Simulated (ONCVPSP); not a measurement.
Fm: excitation energies, all-electron against ONCV

fermium, optimised norm-conserving Vanderbilt (ONCV), made with ONCVPSP 4.0.1 (PBE, scalar-relativistic). Core [Xe] 4f14 5d10, reference 5f12 6s2 6p6 7s1 (charge +1). Waves: 6s+7s: rc 2.30 bohr, ncon 3, nbas 7, qcut 6.3 1/bohr, 2 projectors; 6p: rc 2.70 bohr, ncon 5, nbas 8, qcut 6.3 1/bohr, 2 projectors, debl 2.8 Ha; d scattering state at 0.23 Ha: rc 2.10 bohr, ncon 4, nbas 7, qcut 5 1/bohr, 2 projectors, debl 1 Ha; 5f: rc 1.45 bohr, ncon 4, nbas 9, qcut 13.6 1/bohr, 2 projectors, debl 2.5 Ha. Local part: polynomial inside 1.40 bohr (lpopt 5, dvloc0 0 Ha). Core correction: none.

In the d channel the program set the typed energies aside and used 0.050, 1.050 Ha.

Energies are relative to the spin-unpolarised reference configuration 5f12 6s2 6p6 7s1; without spin polarisation the order of configurations can differ from experiment.

**Question.** Give the all-electron excitation energy and the error of the potential for: 5f12 6s2 6p6 7s2; 5f12 6s2 6p6 7s0; 5f11 6s2 6p6 7s0; 5f12 6s2 6p6 6d1 7s0.

**Answer.**

```tsv
valence configuration	charge	ΔE all-electron (eV)	error AE − PS (meV)
5f12 6s2 6p6 7s2	0	-6.736	+5.4
5f12 6s2 6p6 7s0	+2	12.631	-8.3
5f11 6s2 6p6 7s0	+3	39.799	+61
5f12 6s2 6p6 6d1 7s0	+1	3.398	-9.9
```

Levels in the configuration 5f12 6s2 6p6 6d1 7s0:

```
level  all-electron (eV)  pseudo (eV)
   5f            -10.942      -10.968
   6s            -66.029      -66.069
   6p            -30.913      -30.909
   6d             -5.739       -5.732
```

Note: no bound ghost flagged; GHOST(+) flagged for s at 17.3 eV, p at 122.8 eV.

The ONCVPSP run behind this took 6.2 s of wall time on one thread (processor not recorded).
